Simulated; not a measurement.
C2H6SSi can be A, `C[Si]SC`, or B, `C=C([SiH3])S`.

Gas-phase electronic energies from the program, PBE0-D4/def2-TZVP geometries. CCSD(T)/CBS adds triple-zeta CCSD(T) − MP2 to the extrapolated MP2 energy (def2 sets, frozen cores). This one scheme is used for every species. Functionals use def2-TZVPP. B3LYP here is the variant with VWN-RPA as its local correlation; programs differ in this. Each species was taken in one conformer, which may not be the lowest.

(1) Which isomer does CCSD(T)/CBS put lower? Give the gap. (Estimate.)

(2) Give E(B) − E(A) in kcal/mol with r2SCAN-D4, CCSD/def2-TZVPP, ωB97M-V, B2PLYP, B3LYP, CCSD(T)/def2-TZVPP, HF/def2-TZVPP. (Best estimate.)

Largest T1 diagnostic: 0.014.

Answers

(1) The calculation gave: A, by 17.1 kcal/mol.

(2) The calculation gave: r2SCAN-D4 17.2, CCSD/def2-TZVPP 16.3, ωB97M-V 19.3, B2PLYP 16.7, B3LYP 17.4, CCSD(T)/def2-TZVPP 16.3, HF/def2-TZVPP 12.9. None reverses the order clearly.

In def2-TZVPP, CCSD(T) changes the Hartree–Fock value by +3.4 kcal/mol (the triples alone add −0.0 kcal/mol) and MP2 changes it by +3.1 kcal/mol.

Wall-clock times of runs on species here (10 atoms): PBE0-D4/def2-TZVPP single point (2 runs), 3.9 to 4.2 s each; PBE0-D4/def2-TZVP vibrational analysis, 2.9 min. They ran on 2 threads of AMD EPYC 7R13 or Arm Neoverse V2. The hosts were shared, and the program was a development build.
